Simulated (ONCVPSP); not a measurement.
# Plane-wave convergence, ONCV potential for gadolinium (Gd)

```
Element                 : gadolinium (Gd)
Generator               : ONCVPSP 4.0.1
Type                    : optimised norm-conserving Vanderbilt (ONCV)
Functional              : PBE
Relativity              : scalar-relativistic
Frozen core             : [Kr] 4d10
Valence charge          : 18
Reference configuration : 4f7 5s2 5p6 5d1 6s2
Partial waves           : 5s+6s: rc 2.45 bohr, ncon 4, nbas 7, qcut 4.5 1/bohr, 2 projectors; 5p: rc 2.30 bohr, ncon 4, nbas 8, qcut 5.6 1/bohr, 1 projector; 5d: rc 3.55 bohr, ncon 4, nbas 9, qcut 3.5 1/bohr, 2 projectors, debl 0.4 Ha; 4f: rc 1.10 bohr, ncon 4, nbas 9, qcut 12.9 1/bohr, 1 projector
Local potential         : polynomial inside 0.70 bohr (lpopt 2, dvloc0 1 Ha)
Core correction         : polynomial model core, fcfact 0.4
```

Problem. For each optimised wave give the share of its norm inside rc, the residual kinetic energy above qcut (Ha) and the cutoffs (Ha) for errors of 10, 1, 0.1 and 0.01 mHa per electron.

Solution.

| wave | norm inside rc | residual KE | 10 mHa | 1 mHa | 0.1 mHa | 0.01 mHa |
| --- | --- | --- | --- | --- | --- | --- |
| 5s | 0.982 | 1.1e-05 | 2.8 | 5.6 | 8.4 | 10.8 |
| 6s | 0.106 | 4.2e-05 | 2.4 | 6.4 | 9.2 | 18.6 |
| 5p | 0.905 | 1.1e-06 | 5.3 | 6.8 | 8.8 | 13.2 |
| 5d | 0.755 | 8.0e-05 | 3.9 | 5.0 | 6.0 | 21.4 |
| d projector 2 | 0.247 | 2.3e-04 | 4.3 | 5.4 | 7.5 | 18.4 |
| 4f | 0.765 | 1.8e-03 | 74.4 | 104.5 | 281.9 | 373.8 |

The occupied waves need 105 Ha and 282 Ha for 1 and 0.1 mHa. Note: ghosts flagged at negative energy: s at -165.1 eV, p at -66.3 eV; GHOST(+) flagged for d at 57.6 eV. A true bound ghost makes a file unfit for plane-wave use. 1 of 4 tests not solved or not reliable.

Run time: the ONCVPSP run behind this took 3.9 s of wall time on one thread (processor not recorded).
